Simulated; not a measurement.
Reactions of C4H8Sn (`C=[CH][SnH2][CH]=C`).

Computed with an electronic-structure code on PBE0-D4/def2-TZVP structures; ΔE is electronic, products minus reactants. CCSD(T)/CBS is the MP2 limit (def2-TZVPP, def2-QZVPP) plus CCSD(T) − MP2 in def2-TZVPP, frozen cores. This one scheme is used for every species. def2 core potentials past Kr. For Ge, Sn outer-core shells are correlated without core-valence functions, which leaves a few kJ/mol of doubt a bond. Scalar relativity is left out up to krypton. Each species was taken in one conformer, which may not be the lowest.

(1) Order these by ΔE at CCSD(T)/CBS, lowest first. (An estimate is asked.)
A. `C=[CH][SnH2][CH]=C` + `OB(O)Cl` → `C=[CH][SnH3]` + `C=COB(O)Cl`
B. `C=[CH][SnH2][CH]=C` + `FC(F)F` → `C=[CH][SnH2][F]` + `C=CC(F)F`
C. `C=[CH][SnH2][CH]=C` + `CS[SiH3]` → `C=CCS[SiH3]` + `C=[CH][SnH3]`
D. `C=[CH][SnH2][CH]=C` + `Cl[SiH2][GeH3]` → `C=[CH][SnH2][Cl]` + `C=C[SiH2][GeH3]`
E. `C=[CH][SnH2][CH]=C` + `OBO` → `C=COBO` + `C=[CH][SnH3]`
F. `C=[CH][SnH2][CH]=C` + `N[SiH2]S` → `C=CN[SiH2]S` + `C=[CH][SnH3]`

Largest T1 diagnostic: 0.013, for `C=COBO`.

## Answers

(1) B (-19.9 kcal/mol), D (-5.3 kcal/mol), C (+2.8 kcal/mol), F (+6.0 kcal/mol), A (+13.6 kcal/mol), E (+15.5 kcal/mol).

Wall-clock times of runs on species here (5 to 13 atoms): PBE0-D4/def2-TZVPP single point (16 runs), 0.65 to 10 s each; PBE0-D4/def2-TZVP vibrational analysis (12 runs), 11 s to 4 min each. They ran on 2 to 4 threads of various AMD EPYC, Arm Neoverse and Intel Xeon processors (where recorded). Some hosts were shared, and the program was a development build.
